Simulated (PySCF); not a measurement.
Species: (Me)1Al(OSiH2)2O, CH₇AlO₃Si₂.
Geometry (PBE0-D3(BJ)/def2-SVP, Å), atoms numbered from 1 in this order:
```
atom  x, y, z in Å
Al1   -0.9666   -0.2326    0.0539
C2    -2.8444   -0.6577    0.1489
O3    -0.2161    0.5519   -1.2784
Si4    1.3753    0.9656   -1.4762
O5     2.2145    0.4859   -0.1196
Si6    1.8024   -0.2505    1.3163
O7     0.1781   -0.5691    1.2909
H8    -3.4117    0.2053    0.5356
H9    -3.0362   -1.5064    0.8227
H10   -3.2537   -0.8956   -0.8450
H11    1.9419    0.2659   -2.6614
H12    1.5035    2.4412   -1.6252
H13    2.5700   -1.5196    1.4411
H14    2.1237    0.6719    2.4398
```

Computed, not measured: TDDFT CAM-B3LYP/def2-SVPD, vertical, gas phase, core orbitals frozen in the response in PySCF.

Frontier orbitals with the atoms that hold most of them (Löwdin shares over 4%, at most four atoms; ? is withheld):

| orbital | ε (eV) | atoms |
| --- | --- | --- |
| HOMO-3 | -10.89 | O3 39%, O7 39%, O5 5%, Si4 5% |
| HOMO-2 | -10.48 | C2 39%, Al1 16%, O5 10%, O3 8% |
| HOMO-1 | -10.11 | O3 22%, O7 22%, Si6 11%, Si4 11% |
| HOMO | -9.69 | ? |
| LUMO | -0.01 | ? |
| LUMO+1 | 0.90 | Al1 44%, O7 16%, O3 15%, C2 13% |
| LUMO+2 | 1.34 | Si4 22%, Si6 22%, O5 14%, H12 6% |

(1) Give the leading atoms of the HOMO.

(2) Give the leading atoms of the LUMO.

(3) The HOMO–LUMO gap is 9.68 eV. Where does the response calculation put the lowest singlet, and from which orbitals?

(4) Give energy, strength and leading configuration of S1, S2, S3 and S6, and follow the Löwdin shares of the leading atoms from the occupied to the empty orbital.

Results:

(1) O5 (bonded to 2 Si) 25%; Si4 (bonded to 2 O and 2 H) 14%; Si6 (bonded to 2 O and 2 H) 14%; H12 (bonded to Si) 10%. By element: silicon 28%, oxygen 25% or more, hydrogen 10% or more.

(2) Al1 (bonded to C and 2 O) 59%; C2 (bonded to Al and 3 H) 8%; O7 (bonded to Al and Si) 5%; O3 (bonded to Al and Si) 5%. By element: aluminium 59%, oxygen 10% or more, carbon 8%.

(3) S1 is at 7.10 eV (f = 0.0009), 2.59 eV below the gap, made of HOMO→LUMO (81%). Without the coupling terms of the response equations the lowest excitation would equal the gap.

(4) 
- S1 (7.10 eV, f 0.0009), HOMO→LUMO (81%): O5 25% → at most 5%, Si4 14% → at most 5%, Al1 at most 10% → 59%, C2 at most 10% → 8%
- S2 (7.17 eV, f 0.0000), HOMO-1→LUMO (81%): O3 22% → 5%, O7 22% → 5%, Al1 at most 12% → 59%, C2 at most 12% → 8%
- S3 (7.55 eV, f 0.226), HOMO-2→LUMO (90%): C2 39% → 8%, Al1 16% → 59%
- S6 (7.82 eV, f 0.018), HOMO-2→LUMO+1 (87%): C2 39% → 13%, Al1 16% → 44%, O7 at most 9% → 16%

Löwdin shares depend on the basis, the more so with diffuse functions.

One conformer stands for the species.

Time and hardware: the TDDFT CAM-B3LYP/def2-SVPD run behind this (14 atoms in its input) took 9.2 min on one thread of Intel Xeon at 2.5 GHz, with a peak memory of 1.3 GiB. The host was shared with other jobs.
